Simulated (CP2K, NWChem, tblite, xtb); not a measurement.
**CH4AlClS (SMILES [CH3][Al]([SH])[Cl]): the dipole moment, rung by rung**

CH4AlClS has 8 atoms, charge 0, and is taken as a singlet. SMILES: `[CH3][Al]([SH])[Cl]`. Geometry: relaxed at PBE0-D4/def2-TZVP. This is one conformer, not always the lowest.

```xyz
8

C    -0.3341    1.3232   -0.2640
Al    0.0710   -0.5593   -0.0984
S     0.9752   -1.3935    1.6973
Cl   -0.3488   -1.8965   -1.6646
H    -1.4008    1.4728   -0.4536
H    -0.0651    1.8777    0.6377
H     0.2055    1.7602   -1.1090
H     0.9892   -2.6418    1.1989
```

Each level gives the dipole moment (D). The values are calculated.

```csv
level,kind,program,value (D),CPU time
GFN2-xTB,semi-empirical,tblite,1.86,-
PM6,semi-empirical,CP2K,1.48,under 2 s
GFN1-xTB,semi-empirical,tblite,2.15,-
GFN0-xTB,semi-empirical,xtb,1.24,-
HF/STO-3G,Hartree–Fock,NWChem,2.03,-
HF/3-21G,Hartree–Fock,NWChem,1.81,-
HF/def2-SVP,Hartree–Fock,NWChem,1.01,-
PBE/6-31G,GGA,NWChem,1.41,-
B3LYP/6-31G* (spherical functions),global hybrid,NWChem,1.21,-
PBE0/def2-SVP,global hybrid,NWChem,0.94,-
```

The values span 0.94 to 2.15 D. Magnitudes only. Sets without polarisation functions give poor dipoles. CPU times are rough (shared hosts).

Hardware for the timed runs behind this: one thread of AMD EPYC 9R45 (Zen 5) or Intel Xeon Platinum 8488C (Sapphire Rapids). The machines were shared with other jobs.
